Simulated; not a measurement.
Bi VIII, 76 electrons, occupied as [Xe] 4f14 5d7.75 6s0.25 (fractional occupations, a model configuration). All-electron calculation, scalar-relativistic Kohn-Sham, LDA (Slater exchange, Perdew-Wang correlation), spin-unpolarised, spherical densities, point nucleus. Program: a radial shooting solver on a logarithmic mesh with Libxc functionals.

Unscreened Slater integrals over Kohn-Sham orbitals (hartree). Empty in this configuration: 6p.

\begin{tabular}{lr}
integral & value \\ \hline
F0(6s,6s) & 0.51374 \\
F0(6s,5d) & 0.59340 \\
G2(6s,5d) & 0.12197 \\
F0(6s,5p) & 0.61677 \\
G1(6s,5p) & 0.058657 \\
F0(6s,4f) & 0.67145 \\
G3(6s,4f) & 0.025985 \\
F0(6s,6p) & 0.47599 \\
G1(6s,6p) & 0.30735 \\
F0(5d,5d) & 0.79279 \\
F2(5d,5d) & 0.42238 \\
F4(5d,5d) & 0.28605 \\
F0(5d,5p) & 0.86458 \\
F2(5d,5p) & 0.44814 \\
G1(5d,5p) & 0.55230 \\
G3(5d,5p) & 0.34683 \\
F0(5d,4f) & 1.0065 \\
F2(5d,4f) & 0.26062 \\
F4(5d,4f) & 0.12519 \\
G1(5d,4f) & 0.079553 \\
G3(5d,4f) & 0.079818 \\
G5(5d,4f) & 0.065395 \\
F0(5d,6p) & 0.53244 \\
F2(5d,6p) & 0.19985 \\
G1(5d,6p) & 0.070782 \\
G3(5d,6p) & 0.066491 \\
F0(5p,5p) & 0.96676 \\
F2(5p,5p) & 0.52311 \\
F0(5p,4f) & 1.1895 \\
F2(5p,4f) & 0.37195 \\
G2(5p,4f) & 0.12891 \\
G4(5p,4f) & 0.11336 \\
F0(5p,6p) & 0.55021 \\
F2(5p,6p) & 0.16993 \\
G0(5p,6p) & 0.032494 \\
G2(5p,6p) & 0.045356 \\
F0(4f,4f) & 2.0719 \\
F2(4f,4f) & 1.0456 \\
F4(4f,4f) & 0.66960 \\
F6(4f,4f) & 0.48582 \\
F0(4f,6p) & 0.59354 \\
F2(4f,6p) & 0.087597 \\
G2(4f,6p) & 0.021205 \\
G4(4f,6p) & 0.020358 \\
F0(6p,6p) & 0.44797 \\
F2(6p,6p) & 0.24730 \\
\end{tabular}

Derived for the open shells (J is the average intra-shell exchange parameter used in DFT+U). 5d: Racah B = F2/49 - 5 F4/441 = 0.005377 hartree, C = 35 F4/441 = 0.02270 hartree, C/B = 4.22, F4/F2 = 0.677, J = (F2 + F4)/14 = 0.05060 hartree.

Run time: the run behind this took 5.7 s of wall time on one thread (processor not recorded).
